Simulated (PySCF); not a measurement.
## Substituent effects on chemical shifts

Parent skeleton `[SiH3:1][NH:2][GeH3:3]`; one hydrogen on atom 3 is replaced by X. Hydrogens on one atom are averaged.

PySCF calculation with structure optimised with PBE0-D3(BJ)/def2-SVP and shielding tensors at PBE0/pcSseg-1 (GIAO); non-relativistic, one conformer, gas phase, rapidly exchanging positions averaged.

δ = σ(ref) − σ, references computed at the same level: $^{29}$Si, $^{1}$H vs TMS; NH3 for $^{15}$N; GeMe4 for $^{73}$Ge.

Parent (X = H): Si1 -46.7, N2 -11.4, Ge3 -125.0, H(Si1) 4.75, H(Ge3) 4.78 ppm. Effects are Δδ = δ(X) − δ(H), positive for deshielding.

**Question.** Give Δδ (ppm) for X = C(S)CH3, CH=NMe, BH2, 4-pyridyl, allyl.

**Answer.** 
```tsv
X	SMILES	Si1	N2	Ge3	H(Si1)	H(Ge3)
C(S)CH3	C[C](=S)[GeH2][NH][SiH3]	-2.3	+16.7	-7.1	+0.18	-0.11
CH=NMe	C/N=[CH]\[GeH2][NH][SiH3]	-4.2	-4.1	-11.4	+0.04	+0.45
BH2	[BH2][GeH2][NH][SiH3]	-1.8	-0.6	+9.5	+0.00	+0.27
4-pyridyl	[SiH3][NH][GeH2][c]1ccncc1	-3.1	+16.0	+64.1	-0.05	+0.37
allyl	C=C[CH2][GeH2][NH][SiH3]	-4.7	+3.4	+47.8	-0.02	-0.06
```

**Question.** Which position responds most, and to which substituents?

**Answer.** Ge3: from -11.4 ppm with CH=NMe to +64.1 ppm with 4-pyridyl.

Experimental scales use liquid or dissolved standards, which lie at an offset from isolated NH3 (liquid NH3: subtract about 20 ppm).

Cost: 6 timed runs behind this (PBE0/pcSseg-1 NMR shielding; inputs of 10 to 19 atoms) took 8.4 s to 2.7 min of wall time each (median 62 s), on one thread of Intel Xeon at 2.5 GHz or Intel Xeon at 2.7 GHz (where recorded). Some hosts were shared with other jobs.
